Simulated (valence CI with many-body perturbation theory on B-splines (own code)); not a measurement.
**Th⁸⁺ in brief**

Computed by relativistic CI+MBPT: four valence electrons over a frozen Dirac-Fock core [Xe] 4f14 5d10, a basis of 8 s, 8 p, 9 d, 9 f, 6 g, 3 h, 2 i functions for each j, with the one-electron correlation potential Σ1, the two-electron term Σ2, the three-electron term Σ3, Breit, model QED; selected CI, second order for the rest, scaled by the run's own slope (own B-spline code, finite nucleus).

No measured levels were compared; by estimate levels hold to about 250 cm⁻¹ or 0.2 % of their energy and the worst to 1 %, as in measured heavy ions of charge 2 to 7; those with d or f electrons hold less well. Core correlation moves these levels by up to 16000 cm⁻¹, and in measured spectra 5 to 20 % of such shifts remained as error; rates that hang on mixing are uncertain with them.

Levels are named by their leading jj configuration (3d3/2^4 stands for four electrons in 3d with j = 3/2), which in mixed levels can hold well under half, so a name can repeat and another be missing.

Rates and lifetimes use the calculated energies. Strong lines usually hold to 10 to 20 %, long lifetimes can be off by a factor of two.

Task: What is the ground level?

Result: (6s^2 6p1/2^2) J=0, composition 73 % 6s2 6p2 3P + 26 % 6s2 6p2 1S.

Task: Name the longest-lived excited levels whose lifetime is computed, and their main decay.

Result: (5f5/2 6s^2 6p1/2) J=3 at 175320 cm⁻¹ lives 3.74 ms, mostly by E2 to (6s^2 6p1/2 6p3/2) J=2; (6s^2 6p1/2 6p3/2) J=2 at 80736 cm⁻¹ lives 2.66 ms, mostly by E2 to (6s^2 6p1/2^2) J=0; (5f7/2 6s^2 6p1/2) J=4 at 187550 cm⁻¹ lives 699 μs, mostly by E2 to (6s^2 6p1/2 6p3/2) J=2.

Task: How well does LS coupling describe the low levels?

Result: Among the lowest 20 levels the leading LS term, summed over configurations, holds 63 % on average. For single configurations the figures are 61 % in LS and 88 % in jj coupling. Terms mix most in the J = 3 level at 255990 cm⁻¹, where the leading one holds 38 %.

Task: Among levels below 411820 cm⁻¹, which E1 lines absorb most strongly from the ground level?

Result: to (6s^2 6p1/2 6d3/2) J=1 at 32.72 nm, f = 2.79; to (6s 6p1/2^2 6p3/2) J=1 at 41.30 nm, f = 0.628; to (6s 6p1/2 6p3/2^2) J=1 at 30.81 nm, f = 0.167.

Task: What is the ionisation energy?

Result: 119.17 eV; NIST lists 118 ± 2.2 eV (theoretical).

The calculation behind this took 7.9 min (wall time) on one thread of Intel Xeon at 2.3 GHz. The host was shared, so the time is rough.
